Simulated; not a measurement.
The numbers below are computed, except where a source is named.
Species: B I. Configuration: 1s1 2s2 2p1 3s1 (not the ground configuration). Code: a radial shooting solver on a logarithmic mesh with Libxc functionals. Model: Dirac Kohn-Sham, BLYP, spin-unpolarised, spherical densities, finite nucleus; open shells fill j = l - 1/2 first; Fermi nuclear charge, rms radius 2.406 fm.

Radial electron density D(r) = 4 pi r^2 rho(r):

```
   r/bohr * D(r) (the largest magnitude, 2.92, reaches the edge; | marks zero)
  0.01646 | *
  0.01856 |  *
   0.0211 |   *
  0.02379 |    *
  0.02703 |     *
  0.03048 |      *
  0.03464 |        *
  0.03906 |          *
  0.04439 |            *
  0.05005 |               *
  0.05689 |                  *
  0.06414 |                     *
   0.0729 |                          *
  0.08219 |                              *
  0.09342 |                                  *
   0.1053 |                                       *
   0.1197 |                                            *
    0.135 |                                               *
   0.1534 |                                                   *
    0.173 |                                                     *
   0.1966 |                                                      *
   0.2216 |                                                     *
   0.2519 |                                                   *
    0.284 |                                              *
   0.3228 |                                         *
    0.364 |                                   *
   0.4137 |                            *
   0.4664 |                        *
   0.5301 |                    *
   0.5977 |                   *
   0.6793 |                     *
   0.7659 |                        *
   0.8705 |                             *
   0.9815 |                                 *
    1.116 |                                    *
    1.258 |                                     *
    1.429 |                                   *
    1.612 |                              *
    1.832 |                        *
    2.065 |                  *
    2.347 |            *
    2.647 |       *
    3.008 |     *
    3.392 |   *
    3.855 |   *
    4.346 |   *
     4.94 |   *
     5.57 |   *
     6.33 |  *
    7.137 | *
    8.112 | *
    9.146 |*
    10.39 *
    11.72 *
    13.32 *
    15.02 *
    17.07 *
```

D(r) has 3 maxima, at r = 0.197, 1.22, 4.82 bohr, and minima at 0.593, 3.98 bohr, inside which lie 1.07, 4.16 electrons.

The calculation behind this took 0.08 s (wall time) on one thread (processor not recorded).
